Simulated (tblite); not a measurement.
Species: C₃H₉FSeSi₂.
Numbering: `[F:1][CH2:2][Si@@H:3]1[CH2:4][SiH2:5][CH2:6][Se:7]1` (hydrogens: H8, H9 on C2; H10 on Si3; H11, H12 on C4; H13, H14 on Si5; H15, H16 on C6)

Computed with GFN2-xTB (tblite), gas phase: L-BFGS steps from a force-field or distance-geometry start until the largest atomic force falls under 0.01 eV/Å.

Step 0: E = -608.3925 eV
```
atom  x, y, z in Å  |  force x, y, z in eV/Å
F1     -3.5270   -0.0558   -0.3377    0.008   0.223   0.635
C2     -2.6342    0.5789    0.5029   -0.982   0.898   0.850
Si3    -0.9390    0.2599   -0.1279    1.519   0.342  -0.525
C4      0.0012   -1.0685    0.7702   -0.197  -0.877   0.585
Si5     1.6572   -0.8747   -0.0771    0.363  -1.495  -0.811
C6      2.1711    0.8998    0.1086    0.902   0.783  -0.229
Se7     0.5410    1.9651    0.2636   -0.420   0.731   0.185
H8     -2.7372    0.2542    1.5643   -0.394  -0.081  -0.817
H9     -2.8302    1.6697    0.4922   -0.299  -0.522  -0.128
H10    -0.9046   -0.0728   -1.5452   -0.338   0.081  -0.261
H11     0.0940   -0.8674    1.8569   -0.260  -0.409  -0.613
H12    -0.4613   -2.0499    0.5510    0.408   0.446   0.560
H13     2.6510   -1.8228    0.3979    0.182  -0.026   0.158
H14     1.3803   -1.1532   -1.5143    0.227   0.072   0.273
H15     2.6687    1.2786   -0.8100   -0.123  -0.263   0.590
H16     2.8614    1.0678    0.9631   -0.597   0.097  -0.451
```

Step 1: E = -608.5429 eV
```
atom  x, y, z in Å  |  force x, y, z in eV/Å
F1     -3.5269   -0.0526   -0.3287   -0.084   0.175   0.520
C2     -2.6482    0.5917    0.5151    0.145   0.263   0.080
Si3    -0.9173    0.2647   -0.1354    0.544   0.351  -0.041
C4     -0.0016   -1.0810    0.7785    0.224  -0.264   0.009
Si5     1.6623   -0.8960   -0.0887    0.180  -0.591  -0.329
C6      2.1840    0.9110    0.1054    0.015  -0.081  -0.146
Se7     0.5350    1.9756    0.2662   -0.157   0.599   0.151
H8     -2.7428    0.2530    1.5526   -0.423  -0.157  -0.320
H9     -2.8344    1.6623    0.4904   -0.416   0.051  -0.085
H10    -0.9094   -0.0717   -1.5489   -0.308   0.069  -0.305
H11     0.0903   -0.8732    1.8482   -0.199  -0.338  -0.205
H12    -0.4555   -2.0435    0.5590    0.129  -0.048   0.448
H13     2.6536   -1.8232    0.4001    0.329  -0.173   0.202
H14     1.3836   -1.1522   -1.5104    0.188  -0.007   0.012
H15     2.6669    1.2749   -0.8016    0.131  -0.024   0.138
H16     2.8529    1.0692    0.9566   -0.296   0.174  -0.131
```

Task: Estimate the geometry and energy of step 2. (The exact step hangs on the optimiser's Hessian estimate; all steps are aligned on step 1, rigid shifts and turns removed.)

Result: E = -608.6081 eV, largest force 0.524 eV/Å
```
atom  x, y, z in Å  |  force x, y, z in eV/Å
F1     -3.5286   -0.0481   -0.3155   -0.104   0.113   0.360
C2     -2.6483    0.6002    0.5196    0.425   0.026  -0.197
Si3    -0.9007    0.2733   -0.1379    0.145   0.218   0.053
C4      0.0025   -1.0895    0.7806    0.319   0.083  -0.302
Si5     1.6674   -0.9135   -0.0983    0.151  -0.153   0.021
C6      2.1872    0.9118    0.1015   -0.385  -0.346  -0.079
Se7     0.5303    1.9907    0.2701    0.048   0.421   0.105
H8     -2.7531    0.2494    1.5431   -0.347  -0.156  -0.045
H9     -2.8443    1.6617    0.4882   -0.396   0.272  -0.047
H10    -0.9171   -0.0699   -1.5563   -0.273   0.101  -0.184
H11     0.0852   -0.8817    1.8418   -0.117  -0.253   0.054
H12    -0.4514   -2.0431    0.5704   -0.028  -0.297   0.326
H13     2.6611   -1.8269    0.4049    0.357  -0.203   0.194
H14     1.3883   -1.1521   -1.5092    0.154  -0.070  -0.201
H15     2.6693    1.2735   -0.7968    0.214   0.073  -0.077
H16     2.8446    1.0732    0.9524   -0.163   0.171   0.020
```

The energy changes by -0.0652 eV. The first-order estimate −F·Δx gives -0.0885 eV and the mean of the old and new forces, exact on a quadratic surface, -0.0654 eV. The step makes an angle of 11° with the force vector and moves no atom by more than 0.021 Å.

The cost below is that of the whole relaxation. Time: 0.7 s of wall time. Hardware: one thread, Intel Xeon 6975P-C (x86_64), on a shared host.
